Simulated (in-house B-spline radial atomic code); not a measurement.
Configurations of Lr VI (Lr5+), with energies counted from [Rn] 5f12. Method: Dirac-Hartree-Fock, average of configuration, Fermi nucleus of rms radius 5.94651 fm. Calculated with an all-electron radial atomic-structure program (B-spline basis). Energies include first-order Breit, QED and recoil terms.

Occupations are held fixed; configurations that lie above the ionisation limit could autoionise.

```
                   configuration  E - E(ref) (eV)  highest orbital  its <r> (bohr)
 [Xe] 4f14 5d10 5f12 6s2 6p5 8s1           66.844            8s1/2           4.368
                   [Rn] 5f11 9g1           74.644            9g7/2           18.14
                  [Rn] 5f11 10g1           75.817           10g7/2           22.84
[Xe] 4f14 5d10 5f12 6s2 6p5 10d1           85.929           10d5/2           12.57
  [Xe] 4f14 5d9 5f12 6s2 6p6 8s1           212.29            8s1/2            4.34
  [Xe] 4f14 5d9 5f12 6s2 6p6 9p1           225.02            9p3/2           7.724
  [Xe] 4f14 5d9 5f12 6s2 6p6 9g1            234.9            9g7/2           18.13
 [Xe] 4f14 5d9 5f12 6s2 6p6 10g1           236.07           10g7/2           22.82
```

Task: Order these further configurations by energy, lowest first.
A. [Xe] 4f14 5d9 5f12 6s2 6p6 8p1
B. [Xe] 4f14 5d10 5f12 6s2 6p5 6d1
C. [Xe] 4f14 5d10 5f12 6s2 6p5 7s1
D. [Rn] 5f11 5g1
E. [Xe] 4f14 5d10 5f12 6s2 6p5 10s1

Result: B (40.495 eV), C (44.168 eV), D (60.984 eV), E (82.533 eV), A (216.94 eV).

Task: How far above the reference does [Xe] 4f14 5d10 5f12 6s2 6p5 7g1 lie?

Result: 85.238 eV; its least bound orbital is 7g7/2 with <r> = 10.29 bohr.

Task: How far above the reference does [Rn] 5f11 7p1 lie?

Result: 39.962 eV; its least bound orbital is 7p3/2 with <r> = 3.089 bohr.

Task: How far above the reference does [Xe] 4f14 5d9 5f13 6s2 6p6 lie?

Result: 159.41 eV; its least bound orbital is 5f7/2 with <r> = 0.9245 bohr.

Time and hardware: 17 timed runs behind this took 1.1 to 2.9 s of wall time each (median 1.3 s), on one thread (processor not recorded).
